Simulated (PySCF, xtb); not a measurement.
C2H5BiF2, SMILES C[CH2][Bi]([F])[F]. The values are those of a single conformer.

Harmonic wavenumbers (cm⁻¹) from GFN2-xTB (xtb) at its own minimum, in rising order: 55, 125, 136, 145, 248, 258, 395, 406, 518, 713, 955, 1005, 1087, 1212, 1232, 1417, 1465, 1495, 1500, 3006, 3023, 3029, 3058, 3061.

Task: What does PySCF with PBE-D3(BJ)/def2-SVP give at its own minimum? (The exact figures need the calculation; the answer reports its results.)

Result: 58, 132, 136, 166, 239, 252, 434, 544, 552, 653, 897, 921, 1024, 1137, 1192, 1333, 1380, 1411, 1434, 2965, 2979, 3042, 3052, 3074. Paired by order, the mean absolute difference is 45 cm⁻¹ and the zero-point energies are 42.2 and 41.5 kcal/mol.
